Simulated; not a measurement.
Reactions of BH$_{6}$NSi (`B[SiH2]N`).

Isolated molecules relaxed with PBE0-D4/def2-TZVP; ΔE leaves out vibrations. CBS: MP2 limit from def2 TZ/QZ plus the TZ coupled-cluster correction, frozen cores. This one scheme is used for every species. Elements past krypton have def2 core potentials. For As, In outer-core shells are correlated without core-valence functions, which leaves a few kJ/mol of doubt a bond. Scalar relativity is left out up to krypton. Each species was taken in one conformer, which may not be the lowest. Close contacts that the SMILES don't draw, and that count in the energies: In···N 2.39 Å in `N[SiH2][NH][InH2]`.

Question: Order these by ΔE at CCSD(T)/CBS, lowest first. (An estimate is asked.)
A. `B[SiH2]N` + `C=CCN` → `BNCC=C` + `N[SiH3]`
B. `B[SiH2]N` + `[NH2][AlH][CH2][SiH3]` → `B[SiH2]C[SiH3]` + `[NH2][AlH][NH2]`
C. `B[SiH2]N` + `[NH2][InH2]` → `N[SiH2][NH][InH2]` + BH₃
D. `B[SiH2]N` + `C[O][AlH2]` → `[BH2][AlH][O]C` + `N[SiH3]`
E. `B[SiH2]N` + `COC(O)S` → `BSC(O)OC` + `N[SiH3]`
F. `B[SiH2]N` + `[SiH3][SiH2]N[SiH2]Cl` → `BN([SiH2][SiH3])[SiH2]Cl` + `N[SiH3]`
G. `B[SiH2]N` + `CC[AsH]C` → `B[SiH2][AsH]C` + `CCN`
H. `B[SiH2]N` + `F[SiH2]CS` → `N[SiH2]F` + `B[SiH2]CS`

Answer: A (-188.2 kJ/mol), F (-148.2 kJ/mol), E (-135.4 kJ/mol), C (-123.9 kJ/mol), B (-35.8 kJ/mol), H (-21.8 kJ/mol), D (+8.7 kJ/mol), G (+53.6 kJ/mol).

Largest T1 diagnostic: 0.016, for `[NH2][InH2]`.

Wall-clock times of runs on species here (4 to 15 atoms): PBE0-D4/def2-TZVP relaxation (22 runs), 2 s to 1.9 min each on 2 to 4 threads, plus one NVIDIA H100 GPU for 2 of the runs; PBE0-D4/def2-TZVP vibrational analysis (17 runs), 3.5 s to 6.3 min each on 2 to 4 threads. They ran on various AMD EPYC, Arm Neoverse and Intel Xeon processors (where recorded). Some hosts and some GPUs were shared with other jobs. The program was a development build.
